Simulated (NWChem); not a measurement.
```csv
,SMILES,formula,geometry optimised at
A,N[Si@@H](F)C#C,C2H4FNSi,PBE0/def2-SVP
B,[NH2][Ga]([NH2])[Cl],GaN2H4Cl,B3LYP/6-31G* (spherical d)
C,F[Si@H]1C=NC1,C2H4FNSi,PBE0/def2-SVP
D,[Ge]=[Te],"GeTe, singlet",PBE-D3(BJ)/def2-SVP
```

### Question
Rank by dipole moment, lowest first, as NWChem gives it at BLYP/def2-SVP; def2 core potentials past Kr. Flexible species stand in one conformer each, which need not be the lowest.

### Answer
C (0.66 D), D (1.00 D), A (2.02 D), B (3.16 D)
